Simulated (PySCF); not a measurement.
**Two-component Hartree-Fock for Db⁸⁰⁺ (dubnium, charge +80)**

Start: [Ar] 3d7; 3d3/2 filled at m_j = -3/2, -1/2, +1/2, +3/2; 3d5/2 filled at m_j = +1/2, +3/2, +5/2. Calculated with PySCF 2.14 in an uncontracted even-tempered set (14 s from 33 bohr⁻², ratio 2.8; 13 p from 43 bohr⁻², ratio 2.8; 8 d from 43 bohr⁻², ratio 2.8; 3 f from 140 bohr⁻², ratio 3): generalised Hartree-Fock with the X2C-1e Hamiltonian and a Gaussian nucleus; one run each with spin-orbit coupling (SO) switched off, then screened by Boettger's factors.

```tsv
spinor shell	electrons	ε, spin-free (eV)	ε, screened SO (eV)	weight of nominal j (screened SO)	rms radius, screened SO (bohr)
1s1/2	2	-168394.6	-168200.7	1.000	0.0122
2s1/2	2	-38457.6	-38392.3	1.000	0.0498
2p1/2	2	-31638.2	-37436.4	1.000	0.0411
2p3/2	4	-31638.2	-29808.0	1.000	0.0523
3s1/2	2	-14351.0	-14331.5	1.000	0.125
3p1/2	2	-12437.3	-13933.3	1.000	0.118
3p3/2	4	-12437.3	-11943.9	1.000	0.139
3d3/2	4	-11202.3	-11414.6	0.999	0.117
3d5/2	3	-11202.3	-11047.2	1.000	0.122
```

| quantity | spin-free | screened SO |
| --- | --- | --- |
| E (hartree) | -32246.06616 | -32472.77493 |
| M_J | 9/2 | 9/2 |
| ⟨J²⟩ | 24.750 | 24.750 |
| ⟨L²⟩ | 12.000 | 17.005 |
| ⟨S²⟩ | 3.750 | 2.603 |

Each row is a mean over spinors that exchange with the open shell spreads, by up to 60.407 eV (3p3/2).

Breit and QED terms are absent; they matter most for the inner s and p1/2 levels.

Densities and radii are taken from the X2C orbitals without a picture-change correction, which distorts them close to the nucleus.

Without spin-orbit coupling the j labels of p, d and f shells carry no meaning; the spin-free column gives the mean over the occupied spinors of each nl shell.

Of two timed runs behind this, the shorter took 3.8 s of wall time and the longer 7.9 s, on one thread of Intel Xeon 6975P-C. The hosts were shared with other jobs. Work shared with other runs, such as the integrals, isn't counted.
